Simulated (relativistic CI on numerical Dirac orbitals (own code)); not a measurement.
Computed by Dirac-Coulomb-Breit CI, separate exchange-only KLI orbitals for each configuration, QED by a radiative potential, unscaled Slater integrals (own radial code, finite nucleus).

The strongest absorption lines from the ground level of an ion, among the configurations computed and to levels below about 352 eV (vacuum wavelength in Å, gf): 37.424 (0.011), 39.139 (3.5), 39.258 (0.022), 43.002 (0.023), 49.346 (0.27).

Question: Which ion is it?
A. Tl⁴¹⁺
B. At⁴⁷⁺
C. Ir³⁷⁺
D. At⁴⁵⁺

Answer: D. At⁴⁵⁺ has 40 electrons and the ground level 4s2.4p6.4d4 3P_0; the strongest line goes to 4s2.4p6.4d3.4f 3D°_1. The pattern of lines fixes the number of electrons, and along that sequence the line energies rise steadily with the charge (about as its square where n changes within one kind of shell, about linearly where n is kept but much faster in heavy ions where fine structure, which grows about as Z⁴, sets the gap, and irregularly where shells cross), which fixes Z. Configurations outside the model, such as inner-shell arrays, can give stronger lines. At this charge energies of transitions that change n are usually good to better than 1 %, and those within a shell (Δn = 0) to a few per cent.

LS names give the leading component of a level, which can be under half, so a name can repeat, a term be missing and a line seem to break the LS rules.

Time and hardware: the run behind this took 1.3 s (wall time) on one thread of Arm Neoverse V2. The host was shared with other jobs.
